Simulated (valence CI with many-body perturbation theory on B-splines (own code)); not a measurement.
## Mt CIII: E2, M1 decay

Method: valence CI with perturbative core correlation (CI+MBPT): five valence electrons over a frozen Dirac-Fock core [He], a basis of 9 s, 9 p, 8 d, 6 f, 3 g, 1 h functions for each j, with the one-electron correlation potential Σ1, the two-electron term Σ2, the three-electron term Σ3, Breit, model QED; selected CI, second order for the rest (own B-spline code, finite nucleus).

The last digits are not significant, and no measured levels were compared; by estimate large intervals hold to a few tenths of a per cent, small ones and those within an open d or f shell to about a per cent. Among the levels kept, up to 1600 cm⁻¹ of a level comes from second order outside the variational space, and about a tenth of that is noise between levels of different J, which matters for small intervals.

Lines 1 to 50 of 79 in falling wavelength, among levels below 32054 eV, chosen from the decays that carry over 1 % of a level's rate. Wavelengths and rates use the calculated energies. Electric multipoles are in the length gauge, E1 and E2 with the static RPA response of the core. Weak lines are less certain than strong ones. Lines between different terms over intervals too small for the method are left out, as are lines whose strength nearly cancels.

Levels are named by their leading jj configuration (3d3/2^4 stands for four electrons in 3d with j = 3/2), which in mixed levels can hold well under half, so a name can repeat and another be missing. Letters in brackets count levels of one name in rising energy.

| λ vac (Å) | Upper | Lower | Type | A (s⁻¹) | Branch % |
| --- | --- | --- | --- | --- | --- |
| 3.319 | (2s^2 2p1/2 2p3/2 3d5/2) J=9/2 | (2s^2 2p1/2 2p3/2 3s) J=5/2 | E2 | 6.99e+10 | 1.6 |
| 1.298 | (2s^2 2p1/2 2p3/2^2) J=3/2 | (2s^2 2p1/2^2 2p3/2) J=3/2 | M1 | 6.79e+12 | 98.9 |
| 1.298 | (2s^2 2p1/2 2p3/2^2) J=3/2 | (2s^2 2p1/2^2 2p3/2) J=3/2 | E2 | 7.27e+10 | 1.1 |
| 1.296 | (2s^2 2p1/2 2p3/2^2) J=5/2 | (2s^2 2p1/2^2 2p3/2) J=3/2 | M1 | 1.12e+12 | 81.7 |
| 1.296 | (2s^2 2p1/2 2p3/2^2) J=5/2 | (2s^2 2p1/2^2 2p3/2) J=3/2 | E2 | 2.51e+11 | 18.3 |
| 1.293 | (2s^2 2p1/2 2p3/2 3p3/2) J=5/2 [a] | (2s^2 2p1/2^2 3p3/2) J=3/2 | M1 | 4.23e+12 | 3.3 |
| 1.292 | (2s^2 2p1/2 2p3/2 3p3/2) J=1/2 [a] | (2s^2 2p1/2^2 3p3/2) J=3/2 | M1 | 3.15e+12 | 2.4 |
| 1.292 | (2s^2 2p1/2 2p3/2 3p3/2) J=3/2 [a] | (2s^2 2p1/2^2 3p3/2) J=3/2 | M1 | 1.66e+12 | 1.3 |
| 1.292 | (2s^2 2p1/2 2p3/2 3p1/2) J=1/2 | (2s^2 2p1/2^2 3p1/2) J=1/2 | M1 | 4.58e+12 | 19.9 |
| 1.292 | (2s^2 2p1/2 2p3/2 3d5/2) J=7/2 [a] | (2s^2 2p1/2^2 3d5/2) J=5/2 | M1 | 4.08e+12 | 5.1 |
| 1.292 | (2s^2 2p1/2 2p3/2 3p1/2) J=3/2 [a] | (2s^2 2p1/2^2 3p1/2) J=1/2 | M1 | 3.10e+12 | 12.8 |
| 1.291 | (2s^2 2p1/2 2p3/2 3d5/2) J=9/2 | (2s^2 2p1/2^2 3d5/2) J=5/2 | E2 | 1.38e+11 | 3.2 |
| 1.289 | (2s^2 2p3/2^3) J=3/2 | (2s^2 2p1/2 2p3/2^2) J=1/2 | M1 | 1.71e+12 | 8.7 |
| 1.285 | (2s^2 2p1/2 2p3/2 3p3/2) J=3/2 [b] | (2s^2 2p1/2^2 3p3/2) J=3/2 | M1 | 2.95e+12 | 2.3 |
| 1.281 | (2s^2 2p1/2 2p3/2^2) J=1/2 | (2s^2 2p1/2^2 2p3/2) J=3/2 | M1 | 3.48e+12 | 94.8 |
| 1.281 | (2s^2 2p1/2 2p3/2^2) J=1/2 | (2s^2 2p1/2^2 2p3/2) J=3/2 | E2 | 1.90e+11 | 5.2 |
| 1.276 | (2s^2 2p1/2 2p3/2 3p1/2) J=3/2 [b] | (2s^2 2p1/2^2 3p1/2) J=1/2 | M1 | 1.52e+12 | 3.0 |
| 1.275 | (2s^2 2p3/2^3) J=3/2 | (2s^2 2p1/2 2p3/2^2) J=5/2 | M1 | 1.77e+12 | 9.0 |
| 1.275 | (2s^2 2p3/2^3) J=3/2 | (2s^2 2p1/2 2p3/2^2) J=5/2 | E2 | 4.06e+11 | 2.1 |
| 1.273 | (2s^2 2p3/2^3) J=3/2 | (2s^2 2p1/2 2p3/2^2) J=3/2 | M1 | 7.02e+12 | 35.7 |
| 1.169 | (2s^2 2p1/2^2 4d3/2) J=3/2 | (2s^2 2p1/2^2 3s) J=1/2 | E2 | 8.84e+12 | 1.2 |
| 0.6769 | (2s^2 2p1/2 2p3/2 3p1/2) J=1/2 | (2s^2 2p1/2 2p3/2^2) J=1/2 | M1 | 1.26e+12 | 5.5 |
| 0.6768 | (2s^2 2p1/2 2p3/2 3p1/2) J=3/2 [a] | (2s^2 2p1/2 2p3/2^2) J=1/2 | E2 | 2.05e+12 | 8.4 |
| 0.6768 | (2s^2 2p1/2 2p3/2 3p1/2) J=3/2 [a] | (2s^2 2p1/2 2p3/2^2) J=1/2 | M1 | 7.23e+11 | 3.0 |
| 0.6766 | (2s^2 2p1/2 2p3/2 3p1/2) J=5/2 | (2s^2 2p1/2 2p3/2^2) J=1/2 | E2 | 4.78e+12 | 18.9 |
| 0.6740 | (2s^2 2p1/2^2 3p1/2) J=1/2 | (2s^2 2p1/2^2 2p3/2) J=3/2 | E2 | 2.45e+13 | 86.5 |
| 0.6740 | (2s^2 2p1/2^2 3p1/2) J=1/2 | (2s^2 2p1/2^2 2p3/2) J=3/2 | M1 | 3.78e+12 | 13.3 |
| 0.6729 | (2s^2 2p1/2 2p3/2 3p1/2) J=1/2 | (2s^2 2p1/2 2p3/2^2) J=5/2 | E2 | 4.96e+12 | 21.6 |
| 0.6728 | (2s^2 2p1/2 2p3/2 3p1/2) J=3/2 [a] | (2s^2 2p1/2 2p3/2^2) J=5/2 | M1 | 2.47e+12 | 10.2 |
| 0.6728 | (2s^2 2p1/2 2p3/2 3p1/2) J=3/2 [a] | (2s^2 2p1/2 2p3/2^2) J=5/2 | E2 | 5.48e+11 | 2.3 |
| 0.6726 | (2s^2 2p1/2 2p3/2 3p1/2) J=5/2 | (2s^2 2p1/2 2p3/2^2) J=5/2 | E2 | 1.38e+13 | 54.7 |
| 0.6726 | (2s^2 2p1/2 2p3/2 3p1/2) J=5/2 | (2s^2 2p1/2 2p3/2^2) J=5/2 | M1 | 1.79e+12 | 7.1 |
| 0.6726 | (2s^2 2p1/2 2p3/2 3p1/2) J=3/2 [b] | (2s^2 2p1/2 2p3/2^2) J=1/2 | E2 | 2.74e+12 | 5.5 |
| 0.6726 | (2s^2 2p1/2 2p3/2 3p1/2) J=3/2 [b] | (2s^2 2p1/2 2p3/2^2) J=1/2 | M1 | 5.21e+11 | 1.0 |
| 0.6724 | (2s^2 2p1/2 2p3/2 3p1/2) J=1/2 | (2s^2 2p1/2 2p3/2^2) J=3/2 | E2 | 7.44e+12 | 32.4 |
| 0.6724 | (2s^2 2p1/2 2p3/2 3p1/2) J=1/2 | (2s^2 2p1/2 2p3/2^2) J=3/2 | M1 | 3.21e+12 | 14.0 |
| 0.6723 | (2s^2 2p1/2 2p3/2 3p1/2) J=3/2 [a] | (2s^2 2p1/2 2p3/2^2) J=3/2 | E2 | 1.39e+13 | 57.5 |
| 0.6722 | (2s^2 2p1/2 2p3/2 3p1/2) J=5/2 | (2s^2 2p1/2 2p3/2^2) J=3/2 | E2 | 3.45e+12 | 13.7 |
| 0.6687 | (2s^2 2p1/2 2p3/2 3p1/2) J=3/2 [b] | (2s^2 2p1/2 2p3/2^2) J=5/2 | E2 | 1.33e+13 | 26.7 |
| 0.6687 | (2s^2 2p1/2 2p3/2 3p1/2) J=3/2 [b] | (2s^2 2p1/2 2p3/2^2) J=5/2 | M1 | 5.88e+11 | 1.2 |
| 0.6682 | (2s^2 2p1/2 2p3/2 3p1/2) J=3/2 [b] | (2s^2 2p1/2 2p3/2^2) J=3/2 | E2 | 1.88e+12 | 3.8 |
| 0.6682 | (2s^2 2p1/2 2p3/2 3p1/2) J=3/2 [b] | (2s^2 2p1/2 2p3/2^2) J=3/2 | M1 | 1.80e+12 | 3.6 |
| 0.5850 | (2s^2 2p1/2 2p3/2 3p3/2) J=3/2 [b] | (2s^2 2p1/2 2p3/2^2) J=1/2 | E2 | 5.92e+12 | 4.7 |
| 0.5849 | (2s 2p1/2^2 2p3/2 3p3/2) J=7/2 | (2s 2p1/2^2 2p3/2^2) J=5/2 | E2 | 1.06e+13 | 8.8 |
| 0.5849 | (2s^2 2p1/2 2p3/2 3p3/2) J=5/2 [b] | (2s^2 2p1/2 2p3/2^2) J=1/2 | E2 | 5.99e+12 | 4.6 |
| 0.5841 | (2s^2 2p1/2^2 3p3/2) J=3/2 | (2s^2 2p1/2^2 2p3/2) J=3/2 | E2 | 1.50e+13 | 12.1 |
| 0.5835 | (2s^2 2p1/2 2p3/2 3p3/2) J=5/2 [a] | (2s^2 2p1/2 2p3/2^2) J=5/2 | E2 | 2.38e+12 | 1.9 |
| 0.5834 | (2s^2 2p1/2 2p3/2 3p3/2) J=1/2 [a] | (2s^2 2p1/2 2p3/2^2) J=5/2 | E2 | 3.68e+12 | 2.8 |
| 0.5833 | (2s^2 2p1/2 2p3/2 3p3/2) J=7/2 | (2s^2 2p1/2 2p3/2^2) J=5/2 | E2 | 1.08e+13 | 8.2 |
| 0.5833 | (2s^2 2p1/2 2p3/2 3p3/2) J=3/2 [a] | (2s^2 2p1/2 2p3/2^2) J=5/2 | E2 | 8.23e+12 | 6.2 |

Run time: the calculation behind this took 2.8 min (wall time) on one thread of Arm Neoverse V1. The host was shared with other jobs.
